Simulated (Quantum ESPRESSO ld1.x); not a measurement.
Values are calculated unless marked as measured or tabulated.
Neutral uranium, configuration [Rn] 5f3 6d3 (not the ground configuration).

Code: ld1.x of Quantum ESPRESSO 7.5. Model: scalar-relativistic Kohn-Sham, LDA (Slater exchange, Perdew-Wang correlation), spin-polarised, spherical densities, point nucleus; open shells are filled with parallel spins first.

Energy parts (hartree):
total: -27965.041
kinetic: 32924.033
electron-nucleus: -70847.966
Hartree: 10417.088
exchange-correlation: -458.196

Orbitals (lengths in bohr, moments of r in powers of bohr; r(90%) holds 90 % of the orbital's charge):
orbital  occ.  eigenvalue (hartree)  r(90%)      <r^2>
1s up       1              -4263.76  0.0253  0.0002615
1s down     1              -4263.76  0.0253  0.0002615
2s up       1              -797.202  0.0895   0.003909
2s down     1              -797.200  0.0895   0.003909
2p up       3              -662.098  0.0874   0.003498
2p down     3              -662.097  0.0874   0.003498
3s up       1              -201.219   0.217    0.02505
3s down     1              -201.210   0.217    0.02505
3p up       3              -163.741   0.228    0.02688
3p down     3              -163.731   0.228    0.02688
3d up       5              -131.294   0.214    0.02237
3d down     5              -131.286   0.214    0.02237
4s up       1              -51.1963   0.458     0.1157
4s down     1              -51.1887   0.458     0.1157
4p up       3              -38.9584   0.498     0.1353
4p down     3              -38.9513   0.498     0.1353
4d up       5              -26.6752   0.530     0.1476
4d down     5              -26.6674   0.530     0.1476
4f up       7              -13.6470   0.550     0.1473
4f down     7              -13.6364   0.550     0.1473
5s up       1              -11.3541   0.941     0.4969
5s down     1              -11.3200   0.940     0.4958
5p up       3              -7.56501    1.07     0.6339
5p down     3              -7.52170    1.07     0.6321
5d up       5              -3.59387    1.29     0.8876
5d down     5              -3.54031    1.28     0.8838
5f up       3              -0.09109    2.55      3.055
5f down     0              -0.02458    2.60      3.261
6s up       1              -1.72693    2.09      2.420
6s down     1              -1.65800    2.09      2.417
6p up       3              -0.82288    2.66      3.788
6p down     3              -0.75387    2.66      3.791
6d up       3              -0.07519    5.55      14.45
6d down     0              -0.02025    7.39      23.69

The highest occupied level is 6d up at -2.046 eV. Spin moment in Bohr magnetons: 6. Summed over all electrons, <r^2> = 98.80 bohr^2, which gives a Langevin (diamagnetic) susceptibility term of -78.2 x 10^-6 cm^3/mol. The density falls to 0.001 e/bohr^3 at r = 5.07 bohr.

Cost: the calculation behind this took 0.94 s (wall time) on one thread (processor not recorded).
